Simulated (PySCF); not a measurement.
The aim was a calculation of C$_{4}$H$_{9}$, doublet, geometry from GFN2-xTB with MP2/STO-3G (PySCF).

The PySCF input:
```python
from pyscf import gto, scf, mp

mol = gto.Mole()
mol.atom = '''
    C     0.00343895    0.02707874    0.36145372
    H     0.01593184   -0.10399431    1.46074042
    C     0.00475813    1.46920007    0.05225443
    H    -0.91648563    2.00955334   -0.04081729
    H     0.92724045    2.01071965   -0.02101528
    C     1.25810793   -0.66327342   -0.18430821
    H     1.28125383   -0.59348488   -1.26953638
    H     2.15523034   -0.19293024    0.21094343
    H     1.26733551   -1.71452144    0.09490627
    C    -1.26527340   -0.65633136   -0.15779662
    H    -1.31206581   -0.58413275   -1.24212382
    H    -1.27317201   -1.70816785    0.11918081
    H    -2.15145821   -0.18308581    0.25810204
'''
mol.basis = 'sto-3g'
mol.spin = 1
mol.verbose = 5
mol.build()

mf = scf.UHF(mol)
mf.max_cycle = 2
mf.kernel()

pt = mp.MP2(mf)
pt.kernel()
print('E(MP2) = %.10f' % pt.e_tot)
mf.analyze()
```

It wrote (shortened):

```
pop of  0 C 1s        0.99990 | 0.99990
pop of  0 C 2s        0.51606 | 0.52307
pop of  0 C 2px       0.48485 | 0.48810
pop of  0 C 2py       0.48554 | 0.50452
pop of  0 C 2pz       0.48983 | 0.50914
pop of  1 H 1s        0.51379 | 0.46083
pop of  2 C 1s        0.99990 | 0.99993
pop of  2 C 2s        0.56467 | 0.51991
pop of  2 C 2px       0.50542 | 0.49260
pop of  2 C 2py       0.50560 | 0.46011
pop of  2 C 2pz       0.96369 | 0.05105
pop of  3 H 1s        0.47676 | 0.49989
pop of  4 H 1s        0.47686 | 0.49998
pop of  5 C 1s        0.99989 | 0.99989
pop of  5 C 2s        0.51904 | 0.51554
pop of  5 C 2px       0.50687 | 0.49840
pop of  5 C 2py       0.51314 | 0.51125
pop of  5 C 2pz       0.51681 | 0.51603
pop of  6 H 1s        0.48409 | 0.48452
pop of  7 H 1s        0.48393 | 0.48447
pop of  8 H 1s        0.48534 | 0.48486
pop of  9 C 1s        0.99989 | 0.99989
pop of  9 C 2s        0.51865 | 0.51564
pop of  9 C 2px       0.50606 | 0.49856
pop of  9 C 2py       0.51314 | 0.51159
pop of  9 C 2pz       0.51693 | 0.51638
pop of  10 H 1s        0.48412 | 0.48451
pop of  11 H 1s        0.48526 | 0.48496
pop of  12 H 1s        0.48396 | 0.48446
In total            17.00000 | 16.00000
 ** Mulliken atomic charges   ( Nelec_alpha | Nelec_beta ) **
charge of  0C =     -0.00092  (     2.97618      3.02474 )
charge of  1H =      0.02538  (     0.51379      0.46083 )
charge of  2C =     -0.06289  (     3.53929      2.52360 )
charge of  3H =      0.02335  (     0.47676      0.49989 )
charge of  4H =      0.02316  (     0.47686      0.49998 )
charge of  5C =     -0.09687  (     3.05575      3.04111 )
charge of  6H =      0.03139  (     0.48409      0.48452 )
charge of  7H =      0.03161  (     0.48393      0.48447 )
charge of  8H =      0.02980  (     0.48534      0.48486 )
charge of  9C =     -0.09673  (     3.05467      3.04206 )
charge of  10H =      0.03136  (     0.48412      0.48451 )
charge of  11H =      0.02977  (     0.48526      0.48496 )
charge of  12H =      0.03158  (     0.48396      0.48446 )
Dipole moment(X, Y, Z, Debye): -0.00074, -0.08187,  0.03608
```

Q: Diagnose this run.

A: The correlated step ran on an unconverged SCF. The run doesn't converge: `SCF not converged.`. Mend: converge the SCF first.
```diff
 mf = scf.UHF(mol)
-mf.max_cycle = 2
 mf.kernel()
```
The mended run converges to -155.01050 Eh.
